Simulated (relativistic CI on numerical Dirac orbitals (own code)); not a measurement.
## Ta V: computed level list

Calculated at this level of theory: Dirac-Coulomb-Breit CI, KLI orbitals optimised for each configuration, model QED, valence Slater integrals scaled by 0.85, P86 correlation estimate, and configurations built on the next ion tied to the tabulated ionisation energy (semi-empirical) (own radial code, finite nucleus).

Configuration list (outside the closed core [Kr] 4d10): 4f14 5s2 5p6 5d, 4f14 5s2 5p6 6s, 4f14 5s2 5p6 6p, 4f14 5s2 5p6 6d, 4f14 5s2 5p6 7s, 4f14 5s2 5p6 5f, 4f14 5s2 5p6 6f, 4f14 5s2 5p6 5g, 4f14 5s2 5p5 5d2, 4f13 5s2 5p6 5d2, 4f14 5s2 5p6 7p, 4f12 5s2 5p6 5d3, 4f14 5s2 5p6 7d, 4f13 5s2 5p6 5d 6s, 4f14 5s2 5p6 7f, 4f14 5s2 5p4 5d3, 4f14 5s2 5p5 5d 5f, 4f13 5s2 5p6 5d 6p, 4f13 5s2 5p6 6s2, 4f14 5s2 5p5 5d 5g, 4f14 5s2 5p5 5d 6s, 4f14 5s 5p6 5d2, 4f12 5s2 5p6 5d2 6p, 4f13 5s2 5p6 5d 6d. Levels of other configurations are missing.

The lowest level is 4f14 5s2 5p6 5d 2D_3/2, with 98 % of that term; Hund's rules for 4f14 5s2 5p6 5d give 2D with J = 3/2, in agreement.

```csv
No.,Configuration,Term,J,E (cm⁻¹),%,Next component (%),Lifetime (s)
1,4f14 5s2 5p6 5d,2D,3/2,0.0,98,1 4f14 5s2 5p4 5d3 2D,
2,4f14 5s2 5p6 5d,2D,5/2,6098.8,98,1 4f14 5s2 5p4 5d3 2D,4.09e-01
3,4f14 5s2 5p6 6s,2S,1/2,53556.9,100,,1.76e-03
4,4f14 5s2 5p6 6p,2P°,1/2,107440.2,99,,3.16e-10
5,4f14 5s2 5p6 6p,2P°,3/2,120226.4,99,,2.45e-10
6,4f14 5s2 5p6 6d,2D,3/2,200988.7,100,,2.30e-10
7,4f14 5s2 5p6 6d,2D,5/2,202889.5,100,,2.73e-10
8,4f14 5s2 5p6 7s,2S,1/2,208963.5,100,,2.59e-10
9,4f13 5d2(3F)‡,4D°,5/2,210457.0,43,27 4F°,1.08e-06
10,4f13 5d2(3F)‡,4F°,7/2,210647.7,45,20 2F°,4.09e-09
11,4f13 5d2(3F)‡,4P°,3/2,210906.4,41,31 4D°,6.01e-07
12,4f14 5s2 5p6 5f,2F°,5/2,211202.1,95,4 4f13 5s2 5p6 5d2 2F°,1.10e-10
13,4f14 5s2 5p6 5f,2F°,7/2,211519.0,94,3 4f13 5s2 5p6 5d2 2F°,1.06e-10
14,4f13 5d2(3F)‡,2I°,11/2,213075.8,46,36 4I°,
15,4f13 5d2(3F)‡,4G°,9/2,214019.9,26,26 4H°,
16,4f13 5d2(3F)‡,4F°,9/2,215974.8,63,13 2H°,
17,4f13 5d2(3F)‡,4P°,1/2,216329.6,38,29 4D°,1.43e-07
18,4f13 5d2(3F)‡,4I°,13/2,217435.9,67,22 2I°,4.68e-01
19,4f13 5d2(3F)‡,4D°,7/2,217468.8,43,22 2G°,6.01e-06
20,4f13 5d2(3F)‡,4P°,5/2,217529.2,37,21 4F°,7.01e-09
21,4f13 5d2(3F)‡,4S°,3/2,217936.9,27,21 4F°,2.09e-08
22,4f13 5d2(3F)‡,4H°,11/2,219094.5,52,24 4G°,
23,4f13 5d2(3F)‡,2G°,7/2,220381.9,30,26 2F°,1.68e-07
24,4f13 5d2(3F)‡,4I°,15/2,221074.7,87,13 2K°,1.08e+00
25,4f13 5d2(3F)‡,4G°,9/2,222181.4,28,26 2H°,
26,4f13 5d2(3F)‡,2P°,3/2,222570.1,47,33 4F°,8.75e-09
27,4f13 5d2(3F)‡,4G°,11/2,223212.8,56,31 2H°,
28,4f13 5d2(3F)‡,4D°,1/2,223418.5,49,33 2S°,4.30e-09
29,4f13 5d2(3F)‡,4H°,13/2,223464.0,80,18 2I°,5.12e-01
30,4f13 5d2(3F)‡,2D°,5/2,223681.5,50,13 4G°,1.93e-09
31,4f13 5d2(1G)‡,2P°,1/2,224515.6,76,19 4P°,1.53e-08
32,4f13 5d2(3P)‡,4F°,7/2,226330.0,33,27 2G°,8.17e-08
33,4f13 5d2(3F)‡,2F°,5/2,226430.3,43,24 4F°,3.21e-08
34,4f13 5d2(1D)‡,2G°,9/2,226752.8,53,35 4F°,
35,4f13 5d2(1D)‡,2F°,7/2,227305.0,37,22 4D°,3.97e-09
36,4f13 5d2(3F)‡,4I°,9/2,227716.3,68,24 2H°,2.53e-02
37,4f13 5d2(1G)‡,2D°,3/2,228309.3,34,27 4D°,5.61e-09
38,4f13 5d2(3P)‡,2F°,5/2,228612.3,31,20 2D°,1.48e-08
39,4f13 5d2(3F)‡,4H°,7/2,228834.4,51,16 2G°,2.22e-07
40,4f13 5d2(1D)‡,2H°,11/2,229047.5,69,22 4G°,
41,4f13 5d2(1G)‡,2K°,15/2,229249.8,87,13 4I°,1.59e-01
42,4f13 5d2(1D)‡,2P°,3/2,229282.1,47,24 2D°,2.17e-08
43,4f13 5d2(1D)‡,2G°,9/2,229520.7,36,31 4F°,
44,4f13 5d2(3F)‡,2S°,1/2,230461.7,40,28 4P°,
45,4f13 5d2(3F)‡,2D°,3/2,231701.5,35,28 2P°,8.04e-09
```

Energies count from the lowest computed level; ° marks odd parity; lifetimes are radiative, by E1, M1, E2 decay to levels of this space only; some are left blank where a channel outside the calculation adds to the decay or the decay crosses a small, uncertain gap. Percentages are summed over parent terms; the parents shown are those of the largest component, closed shells are left out there. ‡ marks configurations that were not tied to measured data.

The mean weight of the leading LS term, summed over parents, in these 45 levels is 60 %, and that of the leading jj configuration (from the same eigenvectors) 73 %, so jj coupling describes them better and the LS labels are nominal.

Configurations that consist of the next ion and one excited electron were tied to the tabulated ionisation energy; Rydberg ones are usually within 1,000 to 3,000 cm⁻¹ and the lowest ones within about 6,000 (9,000 in d shells), while levels on excited terms of the next ion carry the error of that term, and the other configurations can be misplaced by 10,000 cm⁻¹ or more. Rates follow the energies as ν³ (E1, M1) or ν⁵ (E2), so rates, branching and lifetimes can be off by large factors. Levels and lines within the n = 5 or 6 shells can be off by up to 10 % or somewhat more, and those that change n by about 2 %, since core polarisation is missing. Levels that differ in their count of f electrons can be misplaced by several ten thousand cm⁻¹, since the correlation energy of f electrons is missing or only estimated; rates across such gaps can be off by orders of magnitude.

LS names give the leading component of a level, which can be under half, so a name can repeat, a term be missing and a line seem to break the LS rules.

Timing: the run behind this took 22 s (wall time) on one thread (processor not recorded).
